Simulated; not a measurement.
The radon ion Rn12+, 74 electrons, occupied as [Xe] 4f14 5d6.

Calculated with a radial shooting solver on a logarithmic mesh with Libxc functionals: scalar-relativistic Kohn-Sham, PBE, spin-polarised, spherical densities, finite nucleus; open shells are filled with parallel spins first (spin-orbit coupling, left out, can overturn this in heavy ions); Fermi nuclear charge, rms radius 5.6915 fm.

Energy parts (eV):
part                       energy
total                  -639596.80
kinetic                 733040.95
electron-nucleus      -1589009.51
Hartree                 227585.23
exchange-correlation    -11213.47

Orbitals (lengths in bohr, moments of r in powers of bohr; r(90%) holds 90 % of the orbital's charge):
1s up: occ. 1; eigenvalue (eV) -98762.33; <r^2> 0.0003153; r(90%) 0.0277
1s down: occ. 1; eigenvalue (eV) -98762.32; <r^2> 0.0003153; r(90%) 0.0277
2s up: occ. 1; eigenvalue (eV) -18157.96; <r^2> 0.004753; r(90%) 0.0985
2s down: occ. 1; eigenvalue (eV) -18157.24; <r^2> 0.004752; r(90%) 0.0985
2p up: occ. 3; eigenvalue (eV) -15435.97; <r^2> 0.004118; r(90%) 0.0947
2p down: occ. 3; eigenvalue (eV) -15435.37; <r^2> 0.004118; r(90%) 0.0947
3s up: occ. 1; eigenvalue (eV) -4609.369; <r^2> 0.03047; r(90%) 0.239
3s down: occ. 1; eigenvalue (eV) -4609.073; <r^2> 0.03047; r(90%) 0.239
3p up: occ. 3; eigenvalue (eV) -3839.213; <r^2> 0.03195; r(90%) 0.248
3p down: occ. 3; eigenvalue (eV) -3838.886; <r^2> 0.03195; r(90%) 0.248
3d up: occ. 5; eigenvalue (eV) -3099.951; <r^2> 0.02650; r(90%) 0.233
3d down: occ. 5; eigenvalue (eV) -3099.414; <r^2> 0.02650; r(90%) 0.233
4s up: occ. 1; eigenvalue (eV) -1254.577; <r^2> 0.1432; r(90%) 0.510
4s down: occ. 1; eigenvalue (eV) -1253.912; <r^2> 0.1433; r(90%) 0.510
4p up: occ. 3; eigenvalue (eV) -1001.975; <r^2> 0.1649; r(90%) 0.551
4p down: occ. 3; eigenvalue (eV) -1001.353; <r^2> 0.1649; r(90%) 0.551
4d up: occ. 5; eigenvalue (eV) -724.0773; <r^2> 0.1823; r(90%) 0.590
4d down: occ. 5; eigenvalue (eV) -723.3426; <r^2> 0.1820; r(90%) 0.590
4f up: occ. 7; eigenvalue (eV) -421.1527; <r^2> 0.1933; r(90%) 0.634
4f down: occ. 7; eigenvalue (eV) -420.2848; <r^2> 0.1923; r(90%) 0.632
5s up: occ. 1; eigenvalue (eV) -399.8617; <r^2> 0.6353; r(90%) 1.06
5s down: occ. 1; eigenvalue (eV) -396.0593; <r^2> 0.6312; r(90%) 1.06
5p up: occ. 3; eigenvalue (eV) -323.2060; <r^2> 0.7876; r(90%) 1.19
5p down: occ. 3; eigenvalue (eV) -318.8027; <r^2> 0.7845; r(90%) 1.19
5d up: occ. 5; eigenvalue (eV) -235.0156; <r^2> 1.057; r(90%) 1.39
5d down: occ. 1; eigenvalue (eV) -230.3572; <r^2> 1.062; r(90%) 1.40

The highest occupied level is 5d down at -230.36 eV. The density falls to 0.001 e/bohr^3 at r = 2.19 bohr. Spin moment in Bohr magnetons: 4.

Run time: the calculation behind this needed 0.26 s of wall time on one thread (processor not recorded).
